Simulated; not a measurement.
Species: the holmium ion Ho2+. Configuration: [Kr] 4d10 4f11 5s1 5p6 6p1 (not the ground configuration). Calculated with a radial shooting solver on a logarithmic mesh with Libxc functionals: scalar-relativistic Kohn-Sham, BLYP, spin-polarised, spherical densities, finite nucleus; open shells are filled with parallel spins first (spin-orbit coupling, left out, can overturn this in heavy ions); Fermi nuclear charge, rms radius 5.2022 fm.

Local quantities along the radius. ELF = 1/(1 + alpha^2) is the electron localisation function; alpha = (tau - tau_W)/tau_unif compares the Pauli kinetic energy density with that of the uniform gas (summed over spins). tau is taken from the large components.

```
   r/bohr * ELF (the largest magnitude, 0.999, reaches the edge; | marks zero)
 0.000751 |                                                      *
 0.001018 |                                                      *
 0.001391 |                                                      *
 0.001885 |                                                      *
 0.002575 |                                                      *
 0.003489 |                                                      *
 0.004767 |                                                      *
  0.00646 |                                                      *
 0.008826 |                                                     *
  0.01196 |                                                    *
  0.01634 |                                             *
  0.02215 |                            *
  0.03026 |                 *
    0.041 |                          *
  0.05602 |                                       *
  0.07592 |                                     *
   0.1037 |                    *
   0.1406 |                        *
    0.192 |                                       *
   0.2603 |                           *
   0.3556 |              *
   0.4819 |                                     *
   0.6531 |                                  *
   0.8922 |                 *
    1.209 |                       *
    1.652 |                            *
    2.239 |        *
    3.058 |   *
    4.145 |                    *
    5.663 |           *
    7.675 |*
    10.48 *
```

On this mesh the ELF has minima near r = 0.030, 0.12, 0.30, 1.0, 2.6 bohr, which separate the shells, and maxima near 0.065 (0.74), 0.19 (0.73), 0.56 (0.72), 1.4 (0.53), 4.1 (0.37).

The calculation behind this needed 0.38 s on one thread (processor not recorded).
